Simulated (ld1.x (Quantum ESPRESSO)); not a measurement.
Scattering properties, TM potential for fermium (Fm)

```json
{
  "Element": "Fm (Z = 100)",
  "Generator": "ld1.x (Quantum ESPRESSO) 7.5",
  "Type": "norm-conserving Troullier–Martins (Kleinman–Bylander form)",
  "Functional": "LDA (PZ)",
  "Relativity": "fully relativistic",
  "Frozen core": "[Rn] 5f11",
  "Valence charge": "3",
  "Reference configuration": "6d1 7s2 7p0",
  "Partial waves": "7p (bound, empty): rc 3.80 bohr; 6d (bound): rc 2.70 bohr; 7s (bound): rc 2.60 bohr",
  "Local potential": "the s channel",
  "Core correction": "none"
}
```

Open shells are filled in proportion to 2j + 1 (rel_dist='average').

The phase is arctan(r·u′/u) with u = r·R(r), unwrapped; energies in Ry, scanned from -2 to 5 Ry. A pole is an energy at which the radial function vanishes at the test radius. The pseudo phase is shifted by a multiple of π to meet the all-electron one at the reference energy, and phase errors are pseudo minus all-electron; the curves can meet again beyond the range given. Levels narrower than the energy grid can be missing from the lists of poles.

Q: For each channel, where are the poles, and over which energies does the pseudopotential scatter like the atom?

A:

```csv
channel,radius (bohr),reference energy (Ry),"poles, all-electron","poles, pseudo",unbroken range about the reference energy with phases within 0.05 rad,phase error 1 Ry above the reference energy (rad)
s,4.11,-0.37,"0.13, 3.56","0.12, 2.51",below 0.9,-0.017
p1/2,4.11,-0.13,"0.72, 4.34","0.69, 3.68",below 1.4,-0.012
p3/2,4.11,-0.07,"-1.82, 1.21","0.99, 3.77",-1.7 to 0.9,-0.048
d3/2,4.11,-0.16,"0.04, 2.55","0.04, 2.77",below 0.8,+0.054
d5/2,4.11,-0.12,"0.13, 2.69","0.14, 2.90",below 0.9,+0.036
```

Phases in the d5/2 channel:

| E (Ry) | all-electron | pseudo |
| --- | --- | --- |
| -2.00 | 1.395 | 1.395 |
| -1.76 | 1.383 | 1.383 |
| -1.52 | 1.367 | 1.367 |
| -1.28 | 1.346 | 1.346 |
| -1.04 | 1.317 | 1.317 |
| -0.80 | 1.270 | 1.271 |
| -0.56 | 1.178 | 1.179 |
| -0.32 | 0.862 | 0.863 |
| -0.08 | -1.088 | -1.088 |
| 0.16 | -1.594 | -1.593 |
| 0.40 | -1.744 | -1.740 |
| 0.64 | -1.876 | -1.865 |
| 0.88 | -2.101 | -2.066 |
| 1.12 | -2.764 | -2.603 |
| 1.36 | -3.938 | -3.765 |
| 1.60 | -4.366 | -4.298 |
| 1.84 | -4.522 | -4.483 |
| 2.08 | -4.603 | -4.575 |
| 2.32 | -4.656 | -4.631 |
| 2.56 | -4.694 | -4.670 |
| 2.80 | -4.726 | -4.702 |
| 3.04 | -4.756 | -4.728 |
| 3.28 | -4.787 | -4.753 |
| 3.52 | -4.822 | -4.778 |
| 3.76 | -4.869 | -4.806 |
| 4.00 | -4.941 | -4.839 |
| 4.24 | -5.083 | -4.883 |
| 4.48 | -5.502 | -4.952 |
| 4.72 | -6.806 | -5.079 |
| 4.96 | -7.432 | -5.403 |

The run behind this took 2.7 s of wall time on one thread (processor not recorded).
